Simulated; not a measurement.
`C[SiH](F)N[SiH2]F` → `C[Si]F` + `N[SiH2]F` at 500 K and 1 bar (silylene formation by 1,1-elimination).

Program: an electronic-structure code. Geometries: PBE0-D4/def2-TZVP. ΔE: electronic, gas phase. CCSD(T)/CBS is the MP2 limit (def2-TZVPP, def2-QZVPP) plus CCSD(T) − MP2 in def2-TZVPP, frozen cores. This one scheme is used for every species. One conformer a species, not always the lowest.

```
            species  CCSD(T)/CBS energy (Eh)  H − E (kJ/mol)  S (J/(mol·K))
`C[SiH](F)N[SiH2]F`               -874.92850           284.9          479.6
           `C[Si]F`               -428.74649           127.8          324.5
         `N[SiH2]F`               -446.07709           152.9          325.1
```

H − E and S are ideal-gas, rigid-rotor, harmonic terms from PBE0-D4/def2-TZVP, for one conformer and one mirror image of each species. 1 Eh = 2625.50 kJ/mol, R = 8.31446 J/(mol·K).

Problem. By hand: ΔE, ΔH, ΔS and ΔG.

Solution. ΔE = (-428.74649) + (-446.07709) − (-874.92850) = 0.10492 Eh = 275.5 kJ/mol. Δ(H − E) = 127.8 + 152.9 − 284.9 = -4.2, so ΔH = 271.3 kJ/mol. ΔS = 324.5 + 325.1 − 479.6 = 170.0 J/(mol·K). ΔG = 271.3 − 500 × (170.0)/1000 = 186.3 kJ/mol.

Problem. By hand: the equilibrium constant, and the temperature at which ΔG would vanish if ΔH and ΔS stayed fixed.

Solution. log₁₀ K = −ΔG/(RT ln 10) = -19.5. ΔG = 0 at ΔH/ΔS = 1596 K.

The number of gas molecules changes by +1, which sets the sign of ΔS. A doubt of 5 kJ/mol in ΔE shifts log₁₀ K by 0.5 here. Other conformers and mirror images would add mixing entropy, several J/(mol·K) or more a flexible species. Modes under 60 cm⁻¹, often nearly free rotors, make the harmonic entropy too high. These are equilibria of isolated gas molecules and say nothing of rates. Largest T1 diagnostic: 0.014 (customary marks: 0.02 for closed shells, 0.045 for open ones).

Wall-clock times of runs on species here (6 to 13 atoms): PBE0-D4/def2-TZVPP single point (3 runs), 1.2 to 7.5 s each on 2 to 4 threads, plus one NVIDIA H100 GPU for one of the runs; CCSD(T)/def2-QZVPP single point, 2 min on 4 threads. They ran on AMD EPYC 7R13 or Arm Neoverse N1 (where recorded). Some hosts and some GPUs were shared, and the program was a development build.
